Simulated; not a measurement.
Values are calculated unless marked as measured or tabulated.
All-electron atom: At2+ in [Hg] 6p3. Level of theory: scalar-relativistic Kohn-Sham, MS2 meta-GGA, spin-unpolarised, spherical densities, finite nucleus; meta-GGA in the generalised Kohn-Sham scheme; Fermi nuclear charge, rms radius 5.5391 fm (a radial shooting solver on a logarithmic mesh with Libxc functionals).

Local quantities along the radius. ELF = 1/(1 + alpha^2) is the electron localisation function; alpha = (tau - tau_W)/tau_unif compares the Pauli kinetic energy density with that of the uniform gas. tau is taken from the large components.

```
   r/bohr * ELF (the largest magnitude, 1, reaches the edge; | marks zero)
0.0005908 |                                                      *
0.0006878 |                                                      *
0.0007943 |                                                      *
0.0009247 |                                                      *
 0.001076 |                                                      *
 0.001253 |                                                      *
 0.001447 |                                                      *
 0.001685 |                                                      *
 0.001961 |                                                      *
 0.002283 |                                                      *
 0.002637 |                                                      *
  0.00307 |                                                      *
 0.003574 |                                                      *
 0.004161 |                                                      *
 0.004805 |                                                      *
 0.005594 |                                                      *
 0.006512 |                                                     *
 0.007581 |                                                     *
 0.008755 |                                                   *
  0.01019 |                                                 *
  0.01187 |                                            *
  0.01381 |                                    *
  0.01595 |                            *
  0.01857 |                    *
  0.02162 |                 *
  0.02517 |                   *
  0.02907 |                         *
  0.03384 |                                *
   0.0394 |                                      *
  0.04586 |                                        *
  0.05297 |                                      *
  0.06166 |                               *
  0.07178 |                      *
  0.08357 |                  *
  0.09651 |                      *
   0.1124 |                              *
   0.1308 |                                     *
   0.1523 |                                     *
   0.1759 |                              *
   0.2047 |                  *
   0.2383 |                *
   0.2775 |                         *
   0.3204 |                                   *
    0.373 |                                       *
   0.4343 |                                   *
   0.5056 |                        *
   0.5839 |                 *
   0.6797 |                    *
   0.7913 |                              *
   0.9212 |                                    *
    1.064 |                                  *
    1.239 |                           *
    1.442 |                    *
    1.679 |                   *
    1.939 |                        *
    2.257 |                             *
    2.627 |                               *
    3.058 |                           *
    3.532 |                 *
    4.112 |       *
    4.787 | *
    5.573 *
    6.436 *
    7.493 *
```

On this mesh the ELF has minima near r = 0.022, 0.084, 0.24, 0.58, 1.7 bohr, which separate the shells, and maxima near 0.046 (0.74), 0.15 (0.70), 0.37 (0.72), 0.92 (0.67), 2.6 (0.59).

The run behind this needed 0.14 s (wall time) on one thread (processor not recorded).
